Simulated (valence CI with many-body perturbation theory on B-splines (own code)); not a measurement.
The numbers below are computed, except where a source is named.
## Lr²²⁺: what each term of the Hamiltonian does

Level of theory: valence CI with perturbative core correlation (CI+MBPT): three valence electrons over a frozen Dirac-Fock core [Xe] 4f14 5d10, a basis of 8 s, 8 p, 9 d, 9 f, 6 g, 3 h, 2 i functions for each j, with the one-electron correlation potential Σ1 (screened to all orders), the two-electron term Σ2, the three-electron term Σ3, Breit, model QED; selected single and double excitations, second order for the rest (own B-spline code, finite nucleus).

No measured levels were compared; by estimate terms of the open shell hold to a few per cent of their energy, and close levels can change places; configurations with another count of f electrons can be misplaced by thousands of cm⁻¹. Core correlation moves these levels by up to 12000 cm⁻¹, and in measured spectra 5 to 20 % of such shifts remained as error; rates that hang on mixing are uncertain with them.

Each rung adds one term. CI alone is the Dirac-Coulomb CI over the frozen core; QED comes last and gives the full result, which names the levels. Energies are above (5f5/2 6s^2) J=5/2 on the same rung, in cm⁻¹.

Levels are named by their leading jj configuration (3d3/2^4 stands for four electrons in 3d with j = 3/2), which in mixed levels can hold well under half, so a name can repeat and another be missing. Letters in brackets count levels of one name in rising energy.

| Level | CI alone | + Σ1 | + Σ2 | + Σ3 | + Breit | Full |
| --- | --- | --- | --- | --- | --- | --- |
| (5f7/2 6s^2) J=7/2 | 34633 | 35720 | 36096 | 36069 | 35103 | 35251 |
| (5f5/2^2 6s) J=7/2 | 95616 | 98167 | 90450 | 90644 | 86825 | 82802 |
| (5f5/2^2 6s) J=9/2 | 102370 | 104982 | 98099 | 98248 | 94327 | 90300 |
| (5f5/2^2 6s) J=3/2 | 107994 | 110649 | 102696 | 102885 | 99126 | 95115 |
| (5f5/2^2 6s) J=5/2 | 113385 | 116079 | 108598 | 108772 | 104954 | 100939 |
| (5f5/2 5f7/2 6s) J=11/2 [a] | 129422 | 133082 | 126353 | 126527 | 121680 | 117798 |
| (5f5/2 5f7/2 6s) J=9/2 [a] | 132913 | 136496 | 129816 | 129980 | 125265 | 121366 |
| (5f5/2 5f7/2 6s) J=7/2 [a] | 134247 | 137886 | 130851 | 131048 | 126366 | 122484 |
| (5f5/2 5f7/2 6s) J=9/2 [b] | 141049 | 144678 | 138432 | 138526 | 133743 | 129833 |
| (5f5/2^2 6s) J=1/2 | 145178 | 148049 | 138916 | 139121 | 135347 | 131356 |
| (5f5/2 5f7/2 6s) J=5/2 [a] | 143441 | 146987 | 139895 | 140037 | 135481 | 131565 |
| (5f5/2 5f7/2 6s) J=7/2 [b] | 144485 | 148150 | 141937 | 142084 | 137350 | 133450 |
| (5f5/2 5f7/2 6s) J=13/2 | 149087 | 153184 | 145989 | 146162 | 140889 | 137056 |
| (5f5/2 5f7/2 6s) J=3/2 [a] | 158775 | 162451 | 153756 | 153933 | 149390 | 145501 |
| (5f5/2 5f7/2 6s) J=5/2 [b] | 158204 | 161890 | 154094 | 154228 | 149577 | 145677 |
| (5f5/2 5f7/2 6s) J=11/2 [b] | 161219 | 165037 | 156865 | 156962 | 151967 | 148072 |
| (5f5/2 5f7/2 6s) J=3/2 [b] | 167191 | 170967 | 162659 | 162837 | 158217 | 154328 |
| (5f7/2^2 6s) J=9/2 | 171242 | 175963 | 170146 | 170310 | 164670 | 160918 |
| (5f5/2 5f7/2 6s) J=1/2 | 177012 | 180660 | 172446 | 172678 | 168229 | 164299 |

Task: How does the ionisation energy move along the ladder, and which term matters most?

Result: CI alone 494.91, + Σ1 497.69, + Σ2 498.85, + Σ3 498.83, + Breit 498.84, + QED 498.95 eV. The largest step is Σ1, 2.78 eV. NIST lists 510 ± 30 eV (theoretical).

The run behind this took 3 min on one thread of Arm Neoverse V1. The host was shared, so the time is rough.
